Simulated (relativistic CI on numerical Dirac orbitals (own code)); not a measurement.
Method of calculation: Dirac-Coulomb-Breit CI, orbitals from a KLI potential per configuration, model QED (radiative potential, 1s self-energy scaled to tabulated hydrogen-like ionisation energies), unscaled Slater integrals (own radial code, finite nucleus).

The strongest absorption lines from the ground level of an ion, among the configurations computed and to levels below about 23000 eV (vacuum wavelength in Å, gf): 0.6291 (0.44), 0.6731 (0.64), 0.6736 (1.1), 0.6738 (1.9), 0.7052 (0.59), 0.8339 (2.2), 0.8495 (0.26), 2.8325 (0.8).

(1) Which ion is it?
A. Ir⁷⁰⁺
B. Pa⁸²⁺
C. Cf⁹¹⁺
D. Pa⁸⁴⁺

## Answers

(1) D. Pa⁸⁴⁺ has 7 electrons and the ground level 2s2.2p3 2P°_3/2; the strongest line goes to 2s2.2p2.3d 2D_5/2. The pattern of lines fixes the number of electrons, and along that sequence the line energies rise steadily with the charge (about as its square where n changes within one kind of shell, about linearly where n is kept but much faster in heavy ions where fine structure, which grows about as Z⁴, sets the gap, and irregularly where shells cross), which fixes Z. Configurations outside the model, such as inner-shell arrays, can give stronger lines. At this charge energies of transitions that change n are usually good to better than 1 %, and those within a shell (Δn = 0) to a few per cent.

LS names give the leading component of a level, which can be under half, so a name can repeat, a term be missing and a line seem to break the LS rules.

The calculation behind this needed 0.6 s (wall time) on one thread (processor not recorded).
